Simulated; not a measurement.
C₁₀H₂₂Ge₂N₂, SMILES [CH3][Ge]([CH3])([CH3])[N]1C=C[N]([Ge]([CH3])([CH3])[CH3])C=C1.

One conformer was computed; it need not be the lowest.

Two levels are set side by side: PBE-D3(BJ)/def2-SVP and PBE0-D3(BJ)/def2-SVP. Each state was relaxed at each level; gas phase, no zero-point terms. Differences are taken from the rounded values shown, so their last digit can be off by one.

| quantity | PBE0-D3(BJ) |
|---|---|
| ionisation energy, vertical (eV) | 5.20 |
| ionisation energy, adiabatic (eV) | 4.59 |
| ionisation energy, four-point λ (meV) | 1101 |
| T1 energy, vertical (eV) | 2.07 |
| T1 energy, adiabatic (eV) | 1.48 |
| T1 energy, four-point λ (meV) | 1142 |

Q: What does PBE-D3(BJ) give, and how far is it from PBE0-D3(BJ)? (An estimate is asked for; the answer gives what the named calculation found.)

A: 
| quantity | PBE-D3(BJ) | PBE-D3(BJ) minus PBE0-D3(BJ) |
|---|---|---|
| ionisation energy, vertical (eV) | 5.10 | -0.10 |
| ionisation energy, adiabatic (eV) | 4.51 | -0.08 |
| ionisation energy, four-point λ (meV) | 1050 | -51 |
| T1 energy, vertical (eV) | 1.84 | -0.23 |
| T1 energy, adiabatic (eV) | 1.33 | -0.15 |
| T1 energy, four-point λ (meV) | 1003 | -139 |

PBE gives the smaller relaxation energy λ here, for both the cation and the triplet. Differences between two approximate levels are no errors against the true value.
